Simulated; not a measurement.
Pulling on the Ge1–H2 bond in FGeH (SMILES [F][GeH]) (multiplicity 1 held, fragments rigid). Energies count from the point at 1.615 Å.
Geometry at that point (charge 0, multiplicity 1):
```xyz
3

Ge    -0.114    -0.227     0.281
H     -0.985    -1.053    -0.799
F      0.514     0.924    -0.909
```

Restricted levels (R-, RO-) in cc, def2 and unpolarised 6-31G sets keep to the state of the molecule at rest. U- levels take the lowest unrestricted solution at each point, which mixes spins at long bonds. Active spaces are followed from a long bond inwards. Curves can end on different states.

Cores are frozen in the correlated methods. Filled d and f shells under p-block atoms count as core.

Codes used: unnamed code (Gaussian orbitals). Each number belongs to the level named beside it.

```tsv
level	energy at R = 5.168 Å (kJ/mol)
R-HF/cc-pVDZ	609.6
R-MP2/cc-pVDZ	?
U-SCS-MP2/cc-pVDZ	279.6
U-CCSD/cc-pVDZ	283.2
R-CCSDT/cc-pVDZ	286.3
R-CCSDT(Q)/cc-pVDZ	282.9
CASSCF(2,2)/cc-pVDZ	?
FIC-MRCISD on CASSCF(2,2)/cc-pVDZ	281.9
FIC-MRCISD+Q on CASSCF(2,2)/cc-pVDZ	283.6
```

Some entries are withheld; supply them.


- R-MP2/cc-pVDZ, energy at R = 5.168 Å (kJ/mol): 390.9
- CASSCF(2,2)/cc-pVDZ, energy at R = 5.168 Å (kJ/mol): 261.5

Doubts at one or more of the structures used: a restricted determinant that unrestricted orbitals would lower (R-HF/cc-pVDZ, R-MP2/cc-pVDZ, R-CCSDT/cc-pVDZ, R-CCSDT(Q)/cc-pVDZ); a spin-contaminated determinant (U-SCS-MP2/cc-pVDZ, U-CCSD/cc-pVDZ); other coupled-cluster roots lie near (R-CCSDT/cc-pVDZ, R-CCSDT(Q)/cc-pVDZ); T1 above 0.05 (R-CCSDT/cc-pVDZ, R-CCSDT(Q)/cc-pVDZ).

The program is an electronic-structure code.
